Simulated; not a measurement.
Reading a saddle point

A first-order saddle point of Si₂NH₆F, closed shell, PBE0-D4/def2-TZVP, with one imaginary mode of 224i cm⁻¹:

| atom | x (Å) | y (Å) | z (Å) |
| --- | --- | --- | --- |
| Si1 | -0.0422 | 0.8542 | 0.0838 |
| F2 | 1.4184 | -0.0734 | -1.4479 |
| N3 | -0.7888 | 1.0537 | -1.3420 |
| H4 | 0.5464 | 0.3037 | -1.7976 |
| H5 | 0.6251 | 1.9474 | 0.8564 |
| Si6 | -0.1850 | -1.2042 | 1.1696 |
| H7 | -0.9162 | 1.9733 | -1.7426 |
| H8 | -1.1768 | -1.0803 | 2.2715 |
| H9 | 1.1401 | -1.5399 | 1.7504 |
| H10 | -0.6211 | -2.2345 | 0.1985 |

Program: an electronic-structure code. Basis: def2-TZVPP and def2-QZVPP. Cores are frozen in the correlated methods. Extrapolation: Hartree–Fock as exp(−7.88 √X), correlation as X^−2.97.

(1) Which contacts change along the imaginary mode, and what lies on either side? (A judgement: the text doesn't fix the answer.)

(2) Which side is lower, and how far does the saddle lie above each? (To be estimated.)

The T1 diagnostic stays at or below 0.017.

## Answers

(1) Computed: The step is Si₂NH₆F ([NH2][SiH]([F])[SiH3]) → Si₂NH₅ ([NH][SiH][SiH3]) + HF, with the molecules in contact on both sides. Shortening one way: F2–H4; lengthening the same way: Si1–F2, N3–H4.
| pair | one side (Å) | saddle (Å) | other side (Å) |
| --- | --- | --- | --- |
| F2–H4 | 3.26 | 1.01 | 0.98 |
| Si1–F2 | 1.61 | 2.31 | 3.16 |
| N3–H4 | 1.01 | 1.60 | 1.57 |

(2) Computed: The side with Si1–F2, N3–H4 short is lower by 299.1 kJ/mol; the saddle lies 339.9 kJ/mol above it and 40.8 kJ/mol above the other (CCSD(T) at an estimated basis limit (MP2 extrapolated from triple and quadruple zeta, plus CCSD(T) − MP2 in triple zeta); electronic energies).

Labels in which every atom is bracketed show which atoms are joined, not bond orders.

For scale, one of the runs: CCSD(T)/def2-TZVPP, 230 basis functions (an equivalent command: `dft run in.yaml --threads 4`). Time: 35 s of wall clock on 4 CPU threads; the host was shared. Peak host memory: 4.2 GiB.
